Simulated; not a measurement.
Isoelectronic series with 79 electrons, all held in the configuration [Xe] 4f14 5d10 6s1, which need not be the ground one along the series. Method: scalar-relativistic Kohn-Sham, BLYP, spin-polarised, spherical densities, point nucleus; open shells are filled with parallel spins first (spin-orbit coupling, left out, can overturn this in heavy ions); computed with a radial shooting solver on a logarithmic mesh with Libxc functionals. Total energies (hartree) and orbital eigenvalues (eV) (* marks an orbital that is empty in some or all of the ions):

ion    E (hartree)   6s down*      6s up    5d down      5d up
Au     -19012.8888    -5.4840    -6.0078    -6.6141    -6.8517
Hg+    -19623.3548   -14.4136   -15.0563   -18.5345   -18.8102
Tl2+   -20246.0466   -25.0549   -25.7974   -32.8067   -33.1134
Pb3+   -20881.0550   -37.1536   -37.9836   -49.0442   -49.3776
Bi4+   -21528.4882   -50.5715   -51.4804   -67.0299   -67.3874
Po5+   -22188.4666   -65.2229   -66.2044   -86.6256   -87.0054
At6+   -22861.1215   -81.0506   -82.1000  -107.7367  -108.1375
Rn7+   -23546.5940   -98.0149   -99.1285  -130.2949  -130.7160
Fr8+   -24245.0343  -116.0875  -117.2624  -154.2493  -154.6901
Ra9+   -24956.6015  -135.2478  -136.4817  -179.5605  -180.0207
Ac10+  -25681.4644  -155.4814  -156.7724  -206.1976  -206.6768
Th11+  -26419.8009  -176.7779  -178.1244  -234.1357  -234.6336

Cost: 12 timed runs behind this took 0.3 to 0.32 s of wall time each (median 0.3 s), on one thread (processor not recorded).
